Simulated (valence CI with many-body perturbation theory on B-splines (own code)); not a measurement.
Cn X: electric-dipole lines

Computed by valence CI with perturbative core correlation (CI+MBPT): three valence electrons over a frozen Dirac-Fock core [Rn] 5f14, a basis of 9 s, 9 p, 10 d, 8 f, 5 g, 3 h, 1 i functions for each j, with the one-electron correlation potential Σ1 (screened to all orders), the two-electron term Σ2, the three-electron term Σ3, Breit, model QED; selected single and double excitations, second order for the rest, scaled by the run's own slope (own B-spline code, finite nucleus).

No measured spectrum was set against this ion. As an estimate, terms of the open shell hold to 2 to 4 % of their energy, and close levels can change places. Core correlation moves these levels by up to 14000 cm⁻¹, and in measured spectra 5 to 20 % of such shifts remained as error; rates that hang on mixing are uncertain with them. The list stops below the first excitations out of the core. The start configuration was taken from a lighter ion of the sequence.

Lines 101 to 150 of 201 in falling wavelength, among levels below 313580 cm⁻¹, chosen from the strongest by gf and those to the six lowest levels. Wavelengths and rates use the calculated energies, so an error of 2000 cm⁻¹ moves a line at 616.9 Å by 1.2 % and its rate by three times that or more. Electric multipoles are in the length gauge, E1 and E2 with the static RPA response of the core. Weak lines are less certain than strong ones. Lines between different terms over intervals too small for the method are left out, as are lines whose strength nearly cancels. The highest levels of a list are the least certain.

Levels are named by their leading jj configuration (3d3/2^4 stands for four electrons in 3d with j = 3/2), which in mixed levels can hold well under half, so a name can repeat and another be missing. Letters in brackets count levels of one name in rising energy.

| λ vac (Å) | Upper | Lower | A (s⁻¹) | S (a.u.) |
| --- | --- | --- | --- | --- |
| 616.9 | (6d3/2^2 7p1/2) J=1/2 | (6d3/2 6d5/2^2) J=3/2 [b] | 9.66e+06 | 2.24e-03 |
| 615.5 | (6d3/2 6d5/2 7p1/2) J=7/2 [b] | (6d3/2^2 7s) J=5/2 | 1.84e+07 | 1.69e-02 |
| 614.5 | (6d3/2 6d5/2 7p1/2) J=5/2 [b] | (6d5/2^3) J=5/2 | 6.20e+06 | 4.26e-03 |
| 606.3 | (6d3/2 6d5/2 7p1/2) J=5/2 [b] | (6d3/2^2 7s) J=3/2 | 5.56e+07 | 3.67e-02 |
| 605.6 | (6d3/2^2 7p1/2) J=3/2 | (6d3/2 6d5/2^2) J=5/2 [b] | 1.16e+08 | 5.07e-02 |
| 603.0 | (6d3/2^2 7p1/2) J=5/2 | (6d3/2 6d5/2^2) J=3/2 [a] | 3.30e+07 | 2.15e-02 |
| 600.5 | (6d3/2 6d5/2 7p1/2) J=7/2 [b] | (6d5/2^3) J=5/2 | 1.36e+07 | 1.16e-02 |
| 597.7 | (6d3/2 6d5/2 7p1/2) J=3/2 [b] | (6d5/2^3) J=5/2 | 4.38e+07 | 1.85e-02 |
| 590.0 | (6d3/2 6d5/2 7p1/2) J=3/2 [b] | (6d3/2^2 7s) J=3/2 | 9.35e+06 | 3.79e-03 |
| 589.7 | (6d3/2 6d5/2 7p1/2) J=1/2 | (6d5/2^3) J=3/2 | 5.18e+07 | 1.05e-02 |
| 580.7 | (6d3/2 6d5/2 7p1/2) J=7/2 [a] | (6d5/2^3) J=9/2 | 2.03e+06 | 1.57e-03 |
| 579.9 | (6d3/2 6d5/2 7p1/2) J=5/2 [b] | (6d5/2^3) J=3/2 | 1.65e+07 | 9.52e-03 |
| 575.2 | (6d3/2^2 7p1/2) J=5/2 | (6d3/2 6d5/2^2) J=7/2 [a] | 1.29e+06 | 7.27e-04 |
| 571.1 | (6d3/2^2 7p1/2) J=3/2 | (6d3/2 6d5/2^2) J=1/2 | 2.99e+06 | 1.10e-03 |
| 564.9 | (6d3/2 6d5/2 7p1/2) J=3/2 [b] | (6d5/2^3) J=3/2 | 2.30e+07 | 8.20e-03 |
| 553.0 | (6d3/2 6d5/2 7p1/2) J=5/2 [a] | (6d3/2 6d5/2^2) J=3/2 [b] | 1.05e+07 | 5.28e-03 |
| 542.4 | (6d3/2^2 7p1/2) J=5/2 | (6d3/2^2 6d5/2) J=5/2 [b] | 2.40e+07 | 1.14e-02 |
| 542.0 | (6d3/2 6d5/2 7p1/2) J=9/2 | (6d5/2^3) J=9/2 | 4.48e+07 | 3.52e-02 |
| 528.7 | (6d3/2 6d5/2 7p1/2) J=7/2 [b] | (6d5/2^3) J=9/2 | 2.36e+07 | 1.38e-02 |
| 527.7 | (6d3/2^2 7p1/2) J=1/2 | (6d3/2 6d5/2^2) J=1/2 | 1.34e+08 | 1.95e-02 |
| 525.9 | (6d3/2 6d5/2 7p1/2) J=1/2 | (6d3/2 6d5/2^2) J=3/2 [b] | 7.12e+07 | 1.02e-02 |
| 524.8 | (6d3/2^2 7p1/2) J=1/2 | (6d3/2 6d5/2^2) J=3/2 [a] | 2.46e+06 | 3.50e-04 |
| 518.1 | (6d3/2 6d5/2 7p1/2) J=5/2 [b] | (6d3/2 6d5/2^2) J=3/2 [b] | 1.69e+07 | 6.96e-03 |
| 513.8 | (6d3/2^2 7p1/2) J=3/2 | (6d3/2^2 6d5/2) J=5/2 [b] | 1.17e+07 | 3.14e-03 |
| 512.6 | (6d3/2 6d5/2 7p1/2) J=7/2 [a] | (6d3/2 6d5/2^2) J=7/2 [b] | 4.71e+07 | 2.50e-02 |
| 510.1 | (6d3/2 6d5/2 7p1/2) J=5/2 [a] | (6d3/2 6d5/2^2) J=7/2 [b] | 3.36e+07 | 1.32e-02 |
| 506.8 | (6d3/2 6d5/2 7p1/2) J=7/2 [a] | (6d3/2 6d5/2^2) J=5/2 [b] | 6.25e+06 | 3.21e-03 |
| 506.1 | (6d3/2 6d5/2 7p1/2) J=3/2 [b] | (6d3/2 6d5/2^2) J=3/2 [b] | 1.96e+07 | 5.01e-03 |
| 504.4 | (6d3/2 6d5/2 7p1/2) J=5/2 [a] | (6d3/2 6d5/2^2) J=5/2 [b] | 2.65e+07 | 1.01e-02 |
| 493.9 | (6d3/2 6d5/2 7p1/2) J=7/2 [a] | (6d3/2 6d5/2^2) J=5/2 [a] | 2.90e+07 | 1.38e-02 |
| 491.6 | (6d3/2 6d5/2 7p1/2) J=5/2 [a] | (6d3/2 6d5/2^2) J=5/2 [a] | 2.57e+06 | 9.04e-04 |
| 487.2 | (6d3/2^2 7p1/2) J=5/2 | (6d3/2^2 6d5/2) J=7/2 | 1.93e+07 | 6.63e-03 |
| 487.2 | (6d3/2 6d5/2 7p1/2) J=3/2 [a] | (6d3/2 6d5/2^2) J=5/2 [b] | 4.73e+07 | 1.08e-02 |
| 482.3 | (6d3/2 6d5/2 7p1/2) J=9/2 | (6d3/2 6d5/2^2) J=7/2 [b] | 1.10e+08 | 6.11e-02 |
| 480.3 | (6d3/2 6d5/2 7p1/2) J=5/2 [b] | (6d3/2 6d5/2^2) J=7/2 [b] | 2.72e+07 | 8.93e-03 |
| 478.7 | (6d3/2^2 7p1/2) J=5/2 | (6d3/2^2 6d5/2) J=3/2 | 4.21e+07 | 1.37e-02 |
| 477.9 | (6d3/2 6d5/2 7p1/2) J=5/2 [a] | (6d3/2 6d5/2^2) J=3/2 [a] | 1.51e+06 | 4.89e-04 |
| 475.2 | (6d3/2 6d5/2 7p1/2) J=3/2 [a] | (6d3/2 6d5/2^2) J=5/2 [a] | 8.45e+07 | 1.79e-02 |
| 475.2 | (6d3/2 6d5/2 7p1/2) J=5/2 [b] | (6d3/2 6d5/2^2) J=5/2 [b] | 3.53e+06 | 1.12e-03 |
| 471.7 | (6d3/2 6d5/2 7p1/2) J=7/2 [b] | (6d3/2 6d5/2^2) J=7/2 [b] | 4.25e+07 | 1.76e-02 |
| 471.2 | (6d3/2 6d5/2 7p1/2) J=7/2 [a] | (6d3/2 6d5/2^2) J=9/2 | 2.72e+07 | 1.12e-02 |
| 466.8 | (6d3/2 6d5/2 7p1/2) J=7/2 [b] | (6d3/2 6d5/2^2) J=5/2 [b] | 4.21e+06 | 1.69e-03 |
| 465.8 | (6d3/2^2 7p1/2) J=5/2 | (6d3/2^2 6d5/2) J=5/2 [a] | 5.06e+06 | 1.52e-03 |
| 465.8 | (6d3/2^2 7p1/2) J=3/2 | (6d3/2^2 6d5/2) J=1/2 | 3.75e+07 | 7.49e-03 |
| 465.3 | (6d3/2 6d5/2 7p1/2) J=9/2 | (6d3/2 6d5/2^2) J=11/2 | 9.58e+07 | 4.76e-02 |
| 465.1 | (6d3/2 6d5/2 7p1/2) J=3/2 [b] | (6d3/2 6d5/2^2) J=5/2 [b] | 6.18e+06 | 1.23e-03 |
| 464.6 | (6d3/2 6d5/2 7p1/2) J=3/2 [a] | (6d3/2 6d5/2^2) J=1/2 | 8.24e+07 | 1.63e-02 |
| 463.8 | (6d3/2 6d5/2 7p1/2) J=5/2 [b] | (6d3/2 6d5/2^2) J=5/2 [a] | 1.09e+08 | 3.23e-02 |
| 462.4 | (6d3/2 6d5/2 7p1/2) J=3/2 [a] | (6d3/2 6d5/2^2) J=3/2 [a] | 3.53e+06 | 6.88e-04 |
| 462.3 | (6d3/2 6d5/2 7p1/2) J=7/2 [a] | (6d3/2 6d5/2^2) J=7/2 [a] | 3.69e+07 | 1.44e-02 |

Run time: the calculation behind this needed 2.6 min on one thread of Intel Xeon at 2.3 GHz. The host was shared with other jobs.
